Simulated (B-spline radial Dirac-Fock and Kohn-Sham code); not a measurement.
# Elastic scattering of 192 eV electrons by atomic oganesson

Method: relativistic (Dirac) partial waves in the static field of the Dirac-Fock atom with Furness-McCarthy exchange, without polarisation or absorption potentials. Computed with a radial atomic solver. Below a few hundred eV the neglected polarisation potential matters, most of all at small angles.

```
θ (°)  dσ/dΩ (Å²/sr)  Sherman function
    0           50.2             0.000
  0.5           50.2             0.000
    1           49.9             0.001
    2           48.8             0.002
    4           44.7             0.003
    8           32.0             0.008
   12           19.5             0.018
   16           10.6             0.036
   24           2.70             0.106
   32          0.813             0.117
   45          0.265            -0.357
   60          0.100            -0.457
   75         0.0909             0.003
   90         0.0561            -0.583
  105         0.0559            -0.589
  120         0.0146             0.827
  135          0.129             0.286
  150        0.00718             0.859
  165          0.335            -0.081
  180          0.842             0.000
```

Problem. What integrated cross sections go with this distribution?

Solution. The total elastic cross section is 9.54 Å², the first transport cross section 1.40 Å² and the second, weighted with (3/2) sin²θ, 1.84 Å². The mean deflection is ⟨1 − cos θ⟩ = 0.147, and 5.2 % of the collisions scatter beyond 90°.

On this grid of angles the cross section has minima near 120°, 150°, from interference among the few low partial waves with large phase shifts.

Phase shifts modulo π (rad) for κ = −1 to −5: 1.090, 1.294, -1.454, -1.501, 0.865.
